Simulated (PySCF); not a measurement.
## Computed structure and properties of [AcH4]−

System: [AcH4]− (singlet); start: template (Td). Method: PySCF 2.14.0, RKS PBE0, Ac Stuttgart RSC 1997 with ECP60, H def2-SVP; non-relativistic Hamiltonian with scalar-relativistic core potentials where named; density fitting; no spin-orbit coupling.

Input of the relaxation:

```python
mol = gto.M(atom='''
Ac     0.00000     0.00000     0.00000
H      1.35680     1.35680     1.35680
H     -1.35680    -1.35680     1.35680
H      1.35680    -1.35680    -1.35680
H     -1.35680     1.35680    -1.35680''',
    basis={'Ac': 'Stuttgart RSC 1997', 'H': 'def2-SVP'},
    ecp={'Ac': 'Stuttgart RSC 1997'},
    charge=-1, spin=0)
mf = dft.RKS(mol, xc='PBE0')
mf.grids.atom_grid = (50, 194)  # f atoms: unpruned, at least (60, 302)
mf = mf.density_fit()  # fitting sets: Ac AutoAux, H def2-universal-JKFIT
mf.conv_tol = 1e-08; mf.max_cycle = 55
mf.kernel(dm0)  # dm0: converged density of the start geometry
# quasi-Newton relaxation in Cartesian coordinates to a largest gradient under 0.00045 Eh/bohr, steps kept in the point group
```

Run from Python with OMP_NUM_THREADS=2; the lines above give its settings. Where DIIS fails, smearing, a level shift and second-order steps follow.
It took 29 s on 2 threads of Intel(R) Xeon(R) Platinum 8488C (Sapphire Rapids) (shared host), from the converged density of the start.

Course of the relaxation:

| step | energy above end (eV) | largest force component within the symmetry (eV/Å) |
| --- | --- | --- |
| 0 | 0.0293 | 0.156 |
| 1 | 0.0143 | 0.111 |
| 2 | 0.0000 | 0.006 |
| 3 | 0.0000 | 0.000 |

Relaxed geometry (Td):

```xyz
5

Ac    0.0000    0.0000    0.0000
H     1.3265    1.3265    1.3265
H    -1.3265   -1.3265    1.3265
H     1.3265   -1.3265   -1.3265
H    -1.3265    1.3265   -1.3265
```

```
   contact      Å
Ac1–H2 (H)  2.297
Ac1–H3 (H)  2.297
Ac1–H4 (H)  2.297
Ac1–H5 (H)  2.297
```

On the finer grid (75, 302):

```
HOMO                                                          : -2.06 eV
LUMO                                                          : 0.74 eV
Dipole about the centre of mass                               : 0.00 D
Set of Mulliken populations of Ac1 outside the core potential : s 4.76, p 12.56, d 11.47, f 0.18
D3(BJ) dispersion energy (not in the energies)                : -0.055 eV
```

```
atom  Mulliken (e)  Löwdin (e)  spin (e)
 Ac1          0.03       -0.20      0.00
  H2         -0.26       -0.20      0.00
  H3         -0.26       -0.20      0.00
  H4         -0.26       -0.20      0.00
  H5         -0.26       -0.20      0.00
```

On the grid (50, 194), as all that follows. Harmonic modes: a minimum; lowest 400 cm⁻¹ (negative: unstable), highest 1221 cm⁻¹, zero-point energy 0.415 eV.

Taking off one H (charge -1, singlet; the rest: singlet) in vacuum, both parts rigid, costs 4.55 eV; the small basis without counterpoise inflates it.

Rigid scan of H along the line from its metal:

distance to H2 (Å), energy (eV) and a bar:
```
     2.00      0.297 ######
     2.10      0.118 ##
     2.20      0.026 
     2.30      0.000 
     2.40      0.022 
     2.50      0.078 #
     2.70      0.257 #####
     3.00      0.601 ###########
     3.40      1.076 ####################
     3.90      1.593 ##############################
```

One start shape was tried, so this needn't be the lowest isomer.
